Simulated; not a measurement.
Energy difference 2 R1 → P1, each structure at its B3LYP-D3(BJ)/def2-TZVP stationary point, reached from a drawn start (curvature not checked).
R1, H2 (SMILES [H][H]) (charge 0, multiplicity 1):
```xyz
2

H      0.0000     0.0000     0.3720
H      0.0000     0.0000    -0.3720
```
P1, H4 (SMILES [H][H].[H][H]) (charge 0, multiplicity 1):
| atom | x (Å) | y (Å) | z (Å) |
|---|---|---|---|
| H | -1.8594 | 0.0000 | -0.3719 |
| H | -1.8594 | 0.0000 | 0.3719 |
| H | 1.8594 | 0.0000 | -0.3719 |
| H | 1.8594 | 0.0000 | 0.3719 |

P less R. No zero-point or thermal terms. One arrangement of each flexible species, with no search for the lowest. No counterpoise correction.

Run with an electronic-structure code (Gaussian orbitals). All values are computed, each at the level named.

Task: Estimate the reaction energy that CCSD(T)/aug-cc-pVQZ returns for this input.

Result: 0.0 kcal/mol

Task: What reaction energy does SCS-MP2/aug-cc-pVDZ give?

Result: 0.0 kcal/mol

Task: Give the reaction energy at the level PBE0/def2-TZVPPD.

Result: 0.0 kcal/mol

The program is a code for electronic structure.
